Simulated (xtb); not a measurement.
xtb input for Ga(H)(F)2(HOMe) (CH5F2GaO), SMILES CO.[F][GaH][F] (of its parts, which are bonded in the computed structure), neutral, multiplicity 1, GFN2-xTB. 

```
$ xtb mol.xyz --gfn 2 --sp --chrg 0 --uhf 0 --json
$ cat mol.xyz
10

Ga     0.41145642    -0.54184409     0.26763301
H      1.11790648    -1.56159453    -0.55778326
F      1.33506599     0.74193362     1.03071474
F     -1.09211281    -0.99259716     1.02673182
C     -1.37795558     1.20280138    -1.92080115
O     -0.34716000     0.98263582    -0.96282006
H     -2.25182604     1.66056849    -1.45429602
H     -1.65682737     0.22891491    -2.31852785
H     -1.00755906     1.83702563    -2.73026541
H     -0.09840810     1.81032904    -0.52540229
```

It prints:

```
[banner left out]
          |                Calculation Setup                |
           -------------------------------------------------



           -------------------------------------------------
          |                 G F N 2 - x T B                 |
           -------------------------------------------------

        Reference                      10.1021/acs.jctc.8b01176
      * Hamiltonian:
        H0-scaling (s, p, d)           1.850000    2.230000    2.230000
        zeta-weighting                 0.500000
      * Dispersion:
        s8                             2.700000
        a1                             0.520000
        a2                             5.000000
        s9                             5.000000
      * Repulsion:
        kExp                           1.500000    1.000000
        rExp                           1.000000
      * Coulomb:
        alpha                          2.000000
        third order                    shell-resolved
        anisotropic                    true
        a3                             3.000000
        a5                             4.000000
        cn-shift                       1.200000
        cn-exp                         4.000000
        max-rad                        5.000000


          ...................................................
          :                      SETUP                      :
          :.................................................:
          :  # basis functions                  31          :
          :  # atomic orbitals                  30          :
          :  # shells                           16          :
          :  # electrons                        32          :
          :  max. iterations                   250          :
          :  Hamiltonian                  GFN2-xTB          :
          :  restarted?                      false          :
          :  GBSA solvation                  false          :
          :  PC potential                    false          :
          :  electronic temp.          300.0000000     K    :
          :  accuracy                    1.0000000          :
          :  -> integral cutoff          0.2500000E+02      :
          :  -> integral neglect         0.1000000E-07      :
          :  -> SCF convergence          0.1000000E-05 Eh   :
          :  -> wf. convergence          0.1000000E-03 e    :
          :  Broyden damping             0.4000000          :
          :  net charge                          0          :
          :  unpaired electrons                  0          :
          ...................................................

 iter      E             dE          RMSdq      gap      omega  full diag
   1    -19.6009073 -0.196009E+02  0.795E+00    7.33       0.0  T
   2    -19.6489770 -0.480698E-01  0.553E+00    7.33       1.0  T
   3    -19.6498685 -0.891499E-03  0.198E+00    7.24       1.0  T
   4    -19.6500649 -0.196366E-03  0.248E-01    7.25       1.0  T
   5    -19.6500796 -0.147347E-04  0.108E-01    7.25       1.0  T
   6    -19.6500819 -0.226851E-05  0.235E-02    7.26       1.3  T
   7    -19.6500820 -0.123286E-06  0.107E-02    7.25       3.0  T
   8    -19.6500821 -0.183866E-07  0.208E-03    7.25      15.2  T
   9    -19.6500821 -0.202717E-08  0.618E-04    7.25      51.2  T
  10    -19.6500821 -0.462812E-10  0.217E-04    7.25     145.6  T

   *** convergence criteria satisfied after 10 iterations ***

         #    Occupation            Energy/Eh            Energy/eV
      -------------------------------------------------------------
         1        2.0000           -0.7819631             -21.2783
       ...           ...                  ...                  ...
        10        2.0000           -0.4912138             -13.3666
        11        2.0000           -0.4767676             -12.9735
        12        2.0000           -0.4738843             -12.8950
        13        2.0000           -0.4729455             -12.8695
        14        2.0000           -0.4669368             -12.7060
        15        2.0000           -0.4614396             -12.5564
        16        2.0000           -0.4529911             -12.3265 (HOMO)
        17                         -0.1863897              -5.0719 (LUMO)
        18                         -0.1115104              -3.0344
        19                         -0.0446261              -1.2143
        20                         -0.0282782              -0.7695
        21                          0.0431071               1.1730
       ...                                ...                  ...
        30                          1.1892397              32.3609
      -------------------------------------------------------------
                  HL-Gap            0.2666014 Eh            7.2546 eV
             Fermi-level           -0.3196904 Eh           -8.6992 eV

 SCC (total)                   0 d,  0 h,  0 min,  0.010 sec
 SCC setup                      ...        0 min,  0.000 sec (  1.186%)
 Dispersion                     ...        0 min,  0.000 sec (  1.025%)
 classical contributions        ...        0 min,  0.000 sec (  0.224%)
 integral evaluation            ...        0 min,  0.002 sec ( 16.819%)
 iterations                     ...        0 min,  0.005 sec ( 46.893%)
 molecular gradient             ...        0 min,  0.003 sec ( 32.034%)
 printout                       ...        0 min,  0.000 sec (  1.645%)

         :::::::::::::::::::::::::::::::::::::::::::::::::::::
         ::                     SUMMARY                     ::
         :::::::::::::::::::::::::::::::::::::::::::::::::::::
         :: total energy             -19.563980359991 Eh    ::
         :: gradient norm              0.000271415767 Eh/a0 ::
         :: HOMO-LUMO gap              7.254592021785 eV    ::
         ::.................................................::
         :: SCC energy               -19.650077085866 Eh    ::
         :: -> isotropic ES            0.075682861534 Eh    ::
         :: -> anisotropic ES          0.002705391505 Eh    ::
         :: -> anisotropic XC          0.001431537956 Eh    ::
         :: -> dispersion             -0.004146318182 Eh    ::
         :: repulsion energy           0.086096725874 Eh    ::
         :: add. restraining           0.000000000000 Eh    ::
         :: total charge              -0.000000000000 e     ::
         :::::::::::::::::::::::::::::::::::::::::::::::::::::

           -------------------------------------------------
          |                Property Printout                |
           -------------------------------------------------

    * Orbital Energies and Occupations

         #    Occupation            Energy/Eh            Energy/eV
      -------------------------------------------------------------
         1        2.0000           -0.7819631             -21.2783
       ...           ...                  ...                  ...
         4        2.0000           -0.6817122             -18.5503
         5        2.0000           -0.6394494             -17.4003
         6        2.0000           -0.6010065             -16.3542
         7        2.0000           -0.5901283             -16.0582
         8        2.0000           -0.5442330             -14.8093
         9        2.0000           -0.5118179             -13.9273
        10        2.0000           -0.4912138             -13.3666
        11        2.0000           -0.4767676             -12.9735
        12        2.0000           -0.4738843             -12.8950
        13        2.0000           -0.4729455             -12.8695
        14        2.0000           -0.4669368             -12.7060
        15        2.0000           -0.4614396             -12.5564
        16        2.0000           -0.4529911             -12.3265 (HOMO)
        17                         -0.1863897              -5.0719 (LUMO)
        18                         -0.1115104              -3.0344
        19                         -0.0446261              -1.2143
        20                         -0.0282782              -0.7695
        21                          0.0431071               1.1730
        22                          0.0583259               1.5871
        23                          0.0885729               2.4102
        24                          0.1018211               2.7707
        25                          0.1752933               4.7700
        26                          0.2000403               5.4434
        27                          0.2682888               7.3005
       ...                                ...                  ...
        30                          1.1892397              32.3609
      -------------------------------------------------------------
                  HL-Gap            0.2666014 Eh            7.2546 eV
             Fermi-level           -0.3196904 Eh           -8.6992 eV

     #   Z          covCN         q      C6AA      α(0)
     1  31 Ga       2.953     0.159   214.696    32.859
     2   1 H        0.916     0.069     2.096     2.264
     3   9 F        0.693    -0.293    12.259     4.134
     4   9 F        0.693    -0.270    11.996     4.089
     5   6 C        3.622     0.016    20.762     6.568
     6   8 O        2.303    -0.276    18.538     5.815
     7   1 H        0.924     0.075     2.027     2.227
     8   1 H        0.925     0.091     1.865     2.135
     9   1 H        0.924     0.068     2.108     2.271
    10   1 H        0.805     0.360     0.565     1.181

 Mol. C6AA /au·bohr⁶  :       1296.203605
 Mol. C8AA /au·bohr⁸  :      59843.825201
 Mol. α(0) /au        :         63.543158


Wiberg/Mayer (AO) data.
largest (>0.10) Wiberg bond orders for each atom

 ---------------------------------------------------------------------------
     #   Z sym  total        # sym  WBO       # sym  WBO       # sym  WBO
 ---------------------------------------------------------------------------
     1  31 Ga   3.565 --     4 F    1.126     3 F    1.090     2 H    0.797
                             6 O    0.506
     2   1 H    0.995 --     1 Ga   0.797
     3   9 F    1.226 --     1 Ga   1.090
     4   9 F    1.264 --     1 Ga   1.126
     5   6 C    3.910 --     7 H    0.979     9 H    0.978     8 H    0.976
                             6 O    0.946
     6   8 O    2.383 --     5 C    0.946    10 H    0.842     1 Ga   0.506
     7   1 H    0.994 --     5 C    0.979
     8   1 H    0.992 --     5 C    0.976
     9   1 H    0.995 --     5 C    0.978
    10   1 H    0.870 --     6 O    0.842
 ---------------------------------------------------------------------------

Topologies differ in total number of bonds
Writing topology from bond orders to xtbtopo.mol

molecular dipole:
                 x           y           z       tot (Debye)
 q only:       -0.576       0.995      -1.958
   full:       -0.490       1.037      -1.958       5.767
molecular quadrupole (traceless):
                xx          xy          yy          xz          yz          zz
 q only:       -3.072      -6.307       3.334       3.354      -3.220      -0.261
  q+dip:       -4.012      -6.956       5.094       1.924      -2.642      -1.082
   full:       -4.533      -7.600       4.509       3.760      -4.168       0.024


           -------------------------------------------------
          | TOTAL ENERGY              -19.563980359991 Eh   |
          | GRADIENT NORM               0.000271415767 Eh/α |
          | HOMO-LUMO GAP               7.254592021785 eV   |
           -------------------------------------------------

------------------------------------------------------------------------
------------------------------------------------------------------------
Note: The following floating-point exceptions are signalling: IEEE_UNDERFLOW_FLAG IEEE_DENORMAL
normal termination of xtb
 total:
 SCF:
```

The calculation finished and met its thresholds.

Cost: around 0.05 core-seconds (rough).
